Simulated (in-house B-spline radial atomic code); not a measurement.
Rn II (Rn+) is squeezed into an impenetrable sphere of radius R (the orbitals vanish at R). All numbers are computed (Dirac-Kohn-Sham LDA VWN5, spherical fractional occupations; Fermi nucleus of rms radius 5.6915 fm) with an all-electron radial atomic-structure program (B-spline basis), not measured.

Energies in eV above the free ion in [Xe] 4f14 5d10 6s2 6p5:

```csv
R (bohr),highest level (eV),[Xe] 4f14 5d10 6s2 6p5,[Xe] 4f14 5d9 6s2 6p5 6f1,[Kr] 4d10 4f14 5s2 5p5 5d10 6s2 6p5 6f1
9.61,-15.1,0.0003245,62.48,147.5
6.29,-14.9,0.1636,69.44,154.4
4.71,-13.3,2.745,82.37,167.2
4.28,-11.8,5.893,90.77,175.5
3.78,-8.55,14.48,108.3,192.8
2.95,6.56,68.99,191.9,275.6
2.47,31.9,185.8,345.1,427.7
2.1,76.9,432.5,643.2,725.5
1.63,229,1469,1815,1903
1.55,278,1848,2231,2322
```

Task: Does [Xe] 4f14 5d9 6s2 6p5 6f1 fall below [Xe] 4f14 5d10 6s2 6p5 under compression?

Result: No, it stays above over the whole range.

Task: Does [Kr] 4d10 4f14 5s2 5p5 5d10 6s2 6p5 6f1 fall below [Xe] 4f14 5d10 6s2 6p5 under compression?

Result: No, it stays above over the whole range.

The highest level is first positive in the row R = 2.95 bohr, pushed up by confinement above the zero of the free ion's potential. Each configuration is held fixed and needn't be the lowest in the sphere.

Cost: 31 timed runs behind this needed 0.78 to 2.7 s of wall time each (median 0.93 s), on one thread (processor not recorded).
